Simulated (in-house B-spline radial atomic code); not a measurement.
Checks on a self-consistent run for Rf⁶⁸⁺, [Ne] 3s1 (3p1/2)2 (3p3/2)3 3d10 4s2 4p6 4d2. Computed with a radial B-spline atomic code at the basis-set limit: Dirac-Hartree-Fock, average of the jj configuration, Fermi nucleus of rms radius 5.95324 fm.

```
orbital    q       ε (Eh)    <1/r>         <r²>  small-component weight
  1s1/2    2  -5980.12985  155.778  0.000181272                 0.17077
  2s1/2    2  -1314.79111  40.7128   0.00260347                0.041433
  2p1/2    2  -1279.64391  40.8402   0.00173199                0.041777
  2p3/2    4  -1013.64644  26.3545   0.00287431                0.033274
  3s1/2    1   -462.07710  14.8275    0.0164901                0.014954
  3p1/2    2   -445.90903  14.7803    0.0144699                0.014968
  3p3/2    3   -379.50816  10.9132     0.019968                0.012566
  3d3/2    4   -356.60030  10.7716    0.0145601                 0.01235
  3d5/2    6   -343.89810  10.1134    0.0159218                0.011819
  4s1/2    2   -220.72732  7.00836    0.0645293               0.0068151
  4p1/2    2   -213.24076  6.90597    0.0620444               0.0066893
  4p3/2    4   -190.25009  5.59461    0.0777164               0.0059694
  4d3/2  0.8   -180.35297  5.45559    0.0703843               0.0057348
  4d5/2  1.2   -175.96366  5.21179    0.0745186               0.0055497
```

Electron-electron repulsion V_ee = 4942.0867 hartree.

(1) What total energy follows from the eigenvalues?

(2) Does the Dirac virial theorem hold?

(3) What diamagnetic shielding (Lamb formula) and susceptibility (Langevin formula) do the radii give?

Results:

(1) The eigenvalues count the repulsion twice, so E = Σqε - V_ee = -29170.300 - 4942.087 = -34112.387 hartree; the run printed -34112.387.

(2) For a point nucleus E = -2c²Σq·w, with w the small-component weight. Here Σq·w = 0.90609 and c = 137.0360, so the ratio E/(-2c²Σq·w) is 1.002405; the finite nucleus accounts for the departure from 1.

(3) σ = (α²/3)Σq<1/r> = 821.801/(3·137.036²) = 14587 ppm, and χ = -0.79199×10⁻⁶·Σq<r²> = -0.7836×10⁻⁶ cm³/mol with Σq<r²> = 0.98938 bohr². Both are non-relativistic formulas without the paramagnetism of open shells; for so heavy an element the full relativistic shielding is larger by tens of per cent and can be twice as large.

Timing: the calculation behind this took 0.54 s of wall time on one thread (processor not recorded).
